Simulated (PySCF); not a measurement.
B(H)2(OH)(HNMe2) (C2H10BNO), SMILES BO.CNC (of its parts, which are bonded in the computed structure), neutral, multiplicity 1. Atoms are numbered in the order given.

```xyz
15

B     -0.5138    -0.4598    -1.0066
H      0.4206    -1.1991    -1.3366
H     -1.5751    -1.0535    -0.8056
O     -0.6682     0.7513    -1.7530
H      0.0330     0.8457    -2.3989
C      1.1057     0.8356     0.5712
N     -0.1008     0.0098     0.5537
C     -0.0317    -1.1324     1.4619
H      1.3054     1.2483     1.5725
H      1.9564     0.2159     0.2547
H      0.9687     1.6457    -0.1556
H     -0.8933     0.5982     0.8193
H      0.1640    -0.8163     2.4984
H      0.7743    -1.7984     1.1256
H     -0.9779    -1.6856     1.4085
```

The structure is a stationary point at PBE0-D3(BJ)/def2-SVP. The structure was generated by enumeration; whether it is a known compound was not checked.

Two levels are set side by side: PBE/pcSseg-1 (PySCF) and B3LYP/pcSseg-1 (PySCF). GIAO shifts against BF3 (¹¹B), H2O (¹⁷O), NH3 (¹⁵N), TMS (¹H), TMS (¹³C) at the same level; non-relativistic, no solvent, atoms listed together averaged. Differences are taken from unrounded values.

```csv
quantity,PBE
δ(¹¹B) of B1 (ppm),-12.6
δ(¹⁷O) of O4 (ppm),50.1
δ(¹H) of H5 (ppm),1.10
"δ(¹³C) of C6, C8 (ppm)",39.6
δ(¹⁵N) of N7 (ppm),78.0
δ(¹H) of H12 (ppm),2.16
```

**Question.** These are the PBE values. What does B3LYP give? (The exact figures need the calculation; the answer reports its results.)

**Answer.** 
```
quantity                B3LYP  PBE minus B3LYP
----------------------  -----  ---------------
δ(¹¹B) of B1 (ppm)      -11.5             -1.1
δ(¹⁷O) of O4 (ppm)       41.7              8.4
δ(¹H) of H5 (ppm)        1.03             0.08
δ(¹³C) of C6, C8 (ppm)   39.6              0.0
δ(¹⁵N) of N7 (ppm)       74.1              3.9
δ(¹H) of H12 (ppm)       2.10             0.06
```

Rough cost on one machine, each run with all the roots and properties that it gave: B3LYP against PBE within a factor of 2.
